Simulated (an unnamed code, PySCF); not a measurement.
Gas-phase reaction 2 R1 → P1, each structure at its B3LYP-D3(BJ)/def2-TZVP stationary point, reached from a drawn start (curvature not checked).
R1, Br2Co (SMILES [Br][Co][Br]) (charge 0, multiplicity 4):
```
atom    x (Å)    y (Å)    z (Å)
----  -------  -------  -------
Co     0.0000   0.0000  -0.0013
Br     2.2416  -0.0037   0.0090
Br    -2.2416   0.0037  -0.0077
```
P1, Br4Co2 (SMILES [Br][Co]1<-[Br][Co]([Br])<-[Br]1) (charge 0, multiplicity 7):
```xyz
6

Co     1.648     0.004    -0.010
Co    -1.648    -0.005    -0.002
Br    -0.005     1.820    -0.025
Br     0.005    -1.821     0.004
Br     3.911     0.013     0.011
Br    -3.911    -0.011     0.023
```

```
level                        reaction energy (eV)  cost
---------------------------  --------------------  ----
HF/def2-SVP                                -1.355     -
HF/def2-TZVPP                              -1.183     -
HF/def2-QZVPP                              -1.162     -
SVWN5/def2-TZVPP                           -2.052  ×0.3
PBE/def2-TZVPP                             -1.319    ×1
PBE-D3(BJ)/def2-TZVPP                      -1.449    ×1
PBE-D4/def2-TZVPP                          -1.463    ×1
BLYP/def2-TZVPP                            -0.995  ×0.9
BLYP-D3(BJ)/def2-TZVPP                     -1.310  ×0.9
BLYP-D4/def2-TZVPP                         -1.282  ×0.9
revPBE/def2-TZVPP                          -1.097  ×0.9
revPBE-D3(BJ)/def2-TZVPP                   -1.369  ×0.9
revPBE-D4/def2-TZVPP                       -1.371  ×0.9
B3LYP/def2-TZVPP                           -1.102    ×1
B3LYP-D3(BJ)/def2-TZVPP                    -1.369    ×1
B3LYP-D4/def2-TZVPP                        -1.338    ×1
PBE0/def2-TZVPP                            -1.377    ×1
PBE0-D3(BJ)/def2-TZVPP                     -1.511    ×1
PBE0-D4/def2-TZVPP                         -1.507    ×1
BHLYP/def2-TZVPP                           -1.290  ×0.9
BHLYP-D3(BJ)/def2-TZVPP                    -1.532  ×0.9
BHLYP-D4/def2-TZVPP                        -1.526  ×0.9
CAM-B3LYP/def2-TZVPP                       -1.258    ×1
CAM-B3LYP-D3(BJ)/def2-TZVPP                -1.417    ×1
CAM-B3LYP-D4/def2-TZVPP                    -1.400    ×1
wB97X-V/def2-TZVPP                         -1.516    ×2
B2PLYP/def2-TZVPP                          -1.276    ×2
B2PLYP-D3(BJ)/def2-TZVPP                   -1.428    ×2
B2PLYP-D4/def2-TZVPP                       -1.380    ×2
MP2/def2-SVP                               -1.590     -
MP2/def2-TZVPP                             -1.470    ×3
MP2/def2-QZVPP                             -1.512    ×6
SCS-MP2/def2-SVP                           -1.513     -
SCS-MP2/def2-TZVPP                         -1.385     -
SCS-MP2/def2-QZVPP                         -1.420     -
CCSD/def2-SVP                              -1.496     -
CCSD(T)/def2-SVP                           -1.504    ×2
```

P less R. No zero-point or thermal terms; open shells are unrestricted; no spin–orbit coupling. One arrangement of each flexible species, with no search for the lowest. The spin states of the d-block species are the ones drawn and need not be the lowest.

Frozen-core correlation throughout. In cc and def2 sets filled d and f shells under p-block atoms count as core.

Codes used: unnamed code (Gaussian orbitals); PySCF for the D3/D4 terms. Each number belongs to the level named beside it.

Costs are rough ratios of core time to PBE/def2-TZVPP (about 16 min over the structures, on one shared machine); a dash marks a level with no comparable run of its own.

The unnamed code is a quantum-chemistry and plane-wave program.
